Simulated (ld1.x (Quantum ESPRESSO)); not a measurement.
## PW91 ultrasoft dataset for S (Z = 16), scalar-relativistic all-electron reference.

```
Element                 : sulfur
Generator               : ld1.x (Quantum ESPRESSO) 7.5
Type                    : ultrasoft
Functional              : PW91
Relativity              : scalar-relativistic
Frozen core             : [He]
Valence charge          : 14
Reference configuration : 2s2 2p6 3s1.5 3p4.5
Partial waves           : 2s (bound): rcut 0.30, rcutus 0.35 bohr; 3s (bound): rcut 0.30, rcutus 0.35 bohr; 2p (bound): rcut 0.70, rcutus 0.85 bohr; 3p (bound): rcut 0.70, rcutus 0.85 bohr
Local potential         : all-electron potential smoothed inside 0.50 bohr (lloc = -1)
Core correction         : a·sin(br)/r model core, default radius (core density twice the valence density)
Augmentation charge     : built from norm-conserving waves at rcut, not smoothed further
```

All-electron outer shells of the reference configuration (PW91, scalar-relativistic, ld1.x):

```csv
shell,level (eV),outermost node (bohr),outermost maximum (bohr)
1s,-2407.63,–,0.06
2s,-212.51,0.13,0.39
2p,-157.42,–,0.33
3s,-17.65,0.60,1.40
3p,-7.34,0.58,1.59
```

(1) Is a potential produced?

## Answers

(1) No. ld1.x (Quantum ESPRESSO) 7.5 stopped with "run_pseudo: Errors in PS-KS equation": the pseudo-atom solver did not find the valence states with the expected number of nodes, which is the usual sign of a ghost state. Before that it printed "Warning: n=3, l=1 expected 1 nodes, found 2".

Timing: the run behind this lasted 0.52 s of wall time on one thread (processor not recorded).
